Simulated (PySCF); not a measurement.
Work out the structure from these simulated measurements.

Elements present: C, H and Si. Monoisotopic mass: 120.0247 u.

| Item | Value |
| --- | --- |
| NMR, other nuclei | isotropic shieldings of nuclei other than C and H, by class: 408 (3 Si) ppm [GIAO PBE0/pcSseg-1] |
| 13C NMR | chemical shifts (computed TMS as zero) by class: 20.1 (1 C), -11.5 (1 C) ppm [GIAO PBE0/pcSseg-1] |
| Rotational structure | rotational constants A, B, C: 2.093, 2.091, 1.512 GHz [GFN2-xTB] |
| Dipole | 0.61 D [CAM-B3LYP/def2-SVPD] |
| Polarisability | 104.8 au [CAM-B3LYP/def2-SVPD] |
| UV, first state | lowest singlet excitation: 7.54 eV (165 nm, f = 0.046 summed over 2 states within 0.01 eV) [TDDFT CAM-B3LYP/def2-SVPD] |

Electronic properties: PySCF, gas phase, density fitting. Levels stand in brackets. Geometry: GFN2-xTB; no solvent, vibrations or thermal averaging. NMR classes are plain means over equivalent atoms (diastereotopic ones count apart unless rotation or inversion swaps them), as if these changed places fast.

Q: Which formula fits the mass and the elements?

A: C2H12Si3 (calculated 120.0247). No other formula that holds each of these elements comes within 0.0003 u with a fitting electron parity and a possible valence count.

Q: Give a SMILES that accounts for the data.

A: Numbering: `[CH3:1][C:2]([SiH3:3])([SiH3:4])[SiH3:5]`. Its formula, C2H12Si3, gives 0 degrees of unsaturation, so no ring and no π bond. 2 carbons fall into 2 classes; from least to most shielded: methyl carbon [C1] (20.1 ppm), sp3 carbon bound to silicon [C2] (-11.5 ppm). The other shieldings belong to: 408 ppm, SiH3 silicon [Si3/Si4/Si5]. The optimised geometry has point group C3v and is an oblate symmetric top (the spread among constants that symmetry makes equal is optimisation noise). Structure: `CC([SiH3])([SiH3])[SiH3]`. Computed isomers that give other values at the same levels: `[SiH3]C[SiH2]C[SiH3]` (13C chemical shifts (computed TMS as zero) by class: -11.4 (2 C) ppm); `[SiH3]CC([SiH3])[SiH3]` (13C chemical shifts (computed TMS as zero) by class: 9.9 (1 C), -0.6 (1 C) ppm). The assignments are read from this structure; whether some other isomer fits the data as well wasn't checked.

Wall time of the runs with 17 atoms in the input: PBE0/pcSseg-1 NMR shielding (3 runs), 20 to 50 s each; TDDFT CAM-B3LYP/def2-SVPD, 73 s. They ran on one thread of Arm Neoverse N1 or Arm Neoverse V1. The times give a sense of scale, and aren't a controlled comparison. The hosts were shared with other jobs, which can slow a run.
